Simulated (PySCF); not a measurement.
Intended: CH₅FGe, singlet, at a GFN2-xTB geometry, TPSS/cc-pVDZ (PySCF).

Input for PySCF:
```python
from pyscf import gto, scf, dft

mol = gto.M(
    atom='''
Ge    0.21713276    0.25177654    0.17465432
C    -1.72139845   -0.05853642    0.14489955
F     0.89059425   -0.97968685   -0.87227012
H     0.71344805    1.51329465   -0.47740754
H     0.92969362   -0.02436337    1.47039552
H    -1.93836206   -1.06178474    0.50515240
H    -2.24846321    0.65711359    0.76837142
H    -2.09152211    0.02729085   -0.87441623
''',
    basis='cc-pvdz',
    verbose=3,
)

mf = dft.RKS(mol)
mf.xc = ',tpss'
mf.kernel()
```

The log (banner, timings and long lists left out):

```
converged SCF energy = -2124.62945618867
```

Question: Find the mistake and give the fix.

Answer: A comma was put ahead of the name, which keeps the correlation part alone. The run ends without an error, but with the wrong result: -2124.62946 Eh against -2217.95198 Eh for the correct input (93.32 Eh). Signs: functional in use ,tpss in place of tpss. Mend: 'tpss'.
```diff
 mf = dft.RKS(mol)
-mf.xc = ',tpss'
+mf.xc = 'tpss'
 mf.kernel()
```
